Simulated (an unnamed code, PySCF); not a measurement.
Ga(OH)3(NH3) (GaH₆NO₃), SMILES N.[OH][Ga]([OH])[OH] (of its parts, which are bonded in the computed structure), neutral, multiplicity 1. Atoms are numbered in the order given.

```xyz
11

Ga    -0.0779     0.0554     0.0680
O     -0.0012     1.6864    -0.7128
H      0.1843     2.3829    -0.0714
O      0.7508    -0.1611     1.6625
H      0.1709    -0.5711     2.3157
O     -1.5105    -0.9905    -0.2921
H     -2.2656    -0.4724    -0.5963
N      1.3135    -0.9181    -1.1289
H      0.8703    -1.7061    -1.6042
H      2.0833    -1.2642    -0.5537
H      1.6827    -0.2708    -1.8275
```
Charge 0, spin multiplicity 1.

The structure is a stationary point at r2SCAN-D4/def2-SVP. One conformer was computed; it need not be the lowest.

Two levels are set side by side: PBE-D3(BJ)/def2-SVP (unnamed code) and r2SCAN-D4/def2-SVP (unnamed code). Each level has its own optimised geometry; the coordinates shown are those of the second. Frequencies come from the Hessian of PySCF at each geometry. Differences are taken from unrounded values.

```csv
quantity,r2SCAN-D4
mean bond length (Å),1.347
bond Ga1–O2 (Å),1.810
bond Ga1–O4 (Å),1.810
bond Ga1–O6 (Å),1.810
bond Ga1–N8 (Å),2.078
bond O2–H3 (Å),0.965
bond O4–H5 (Å),0.965
bond O6–H7 (Å),0.965
bond N8–H9 (Å),1.021
bond N8–H10 (Å),1.021
bond N8–H11 (Å),1.021
highest harmonic wavenumber (cm⁻¹),3867
mean harmonic wavenumber (cm⁻¹),1263
zero-point energy (kcal/mol),48.76
```

What does PBE-D3(BJ) give, and how far is it from r2SCAN-D4? (Estimate from the structure and the level; the computed values follow.)


```csv
quantity,PBE-D3(BJ),PBE-D3(BJ) minus r2SCAN-D4
mean bond length (Å),1.360,0.013
bond Ga1–O2 (Å),1.830,0.020
bond Ga1–O4 (Å),1.830,0.020
bond Ga1–O6 (Å),1.830,0.020
bond Ga1–N8 (Å),2.101,0.024
bond O2–H3 (Å),0.974,0.009
bond O4–H5 (Å),0.974,0.009
bond O6–H7 (Å),0.974,0.009
bond N8–H9 (Å),1.029,0.007
bond N8–H10 (Å),1.029,0.007
bond N8–H11 (Å),1.029,0.007
highest harmonic wavenumber (cm⁻¹),3745,-123
mean harmonic wavenumber (cm⁻¹),1230,-33
zero-point energy (kcal/mol),47.47,-1.29
```
